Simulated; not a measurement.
System: C4H5 (charge 0, doublet). 
Coordinates optimised at B3LYP-D3(BJ)/def2-TZVP:
SMILES: CC1=C[CH]1
```xyz
9

C      1.5704    -0.0434    -0.0304
C      0.1025     0.0124     0.0296
C     -0.9996     0.6074     0.4180
C     -1.1416    -0.6389    -0.3274
H      1.9202    -0.9881     0.3956
H      1.9055    -0.0252    -1.0707
H      2.0337     0.7835     0.5078
H     -1.4719     1.4219     0.9387
H     -1.5777    -0.8170    -1.3107
```
Charge 0, spin multiplicity 2.

Basis-set convergence of Hartree-Fock and MP2 correlation energies (hartree) with the program. Valence correlation only, unless marked. UHF or UKS for open shells. Spin-orbit coupling is left out. Non-relativistic.

```json
[
 {"basis": "cc-pVDZ", "functions": "81", "E(HF)": "-154.25175", "E(corr, MP2)": "-0.50934"},
 {"basis": "cc-pVTZ", "functions": "190", "E(HF)": "?", "E(corr, MP2)": "?"}
]
```

Fill in the missing entries.


- cc-pVTZ, E(HF): -154.29340
- cc-pVTZ, E(corr, MP2): -0.62184
